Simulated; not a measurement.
A single point on C2H5FSeSi (`FC1([SeH])C[SiH2]1`).

```yaml
crystal:
  periodic: [false, false, false]
  atoms:
    - {symbol: F, position_ang: [-0.710285, -0.934571, 1.563040]}
    - {symbol: C, position_ang: [0.064164, -0.410830, 0.558965]}
    - {symbol: Se, position_ang: [1.941403, -0.768226, 0.769420]}
    - {symbol: C, position_ang: [-0.454779, -0.709269, -0.847302]}
    - {symbol: Si, position_ang: [-0.478575, 1.094823, -0.394107]}
    - {symbol: H, position_ang: [2.190213, 0.298873, 1.748695]}
    - {symbol: H, position_ang: [0.226832, -1.143662, -1.570446]}
    - {symbol: H, position_ang: [-1.431247, -1.188198, -0.835866]}
    - {symbol: H, position_ang: [-1.804007, 1.673238, -0.092429]}
    - {symbol: H, position_ang: [0.539380, 2.036723, -0.897071]}
basis:
  gaussian: {orbitals: def2-TZVPP}
hamiltonian: {xc: pbe}
correlation: {method: rpa}
```

```sh
$ dft run in.yaml --threads 4 --pin off --events-out ev --progress --plain --max-ram 10444MiB
```

Output, abridged:

```
Functional definition: PBE
1543 factors; integrals over basis functions are off by at most 1.3e-3 eV
mean field evaluation 1: about -78069.0169 eV, gradient 7.2e1 eV
mean field evaluation 2: about -78069.0076 eV, gradient 7.2e1 eV
mean field evaluation 4: about -78079.5138 eV, gradient 2.3e1 eV
mean field evaluation 8: about -78081.0365 eV, gradient 3.7e-1 eV
mean field evaluation 16: about -78081.0363 eV, gradient 1.9e-4 eV
mean field -78081.03630316 eV, -2869.4251589137 hartree, gradient 5.7e-6 eV, S^2 0.000000; 0 other end points of the search recorded, 0 dependent functions left out
17 core orbitals not correlated: weight in the atoms' cores, before any rotation towards them, 1.000 or more for the frozen orbitals, at most 0.000 for the correlated occupied ones
reference -78009.68168022 eV, -2866.8029248866 hartree; 20, 20 occupied and 216, 216 virtual orbitals, 1543 factors
Total energy: -78052.21522340 eV, -2868.3660037685 hartree
```

It took 7 s on 4 threads of a server CPU on a shared host, with 0.64 GiB of host memory at the peak.

Hardware for the timed runs behind this: 4 threads of Arm Neoverse V1 (where recorded). Some machines were shared with other jobs. The program was a development build.
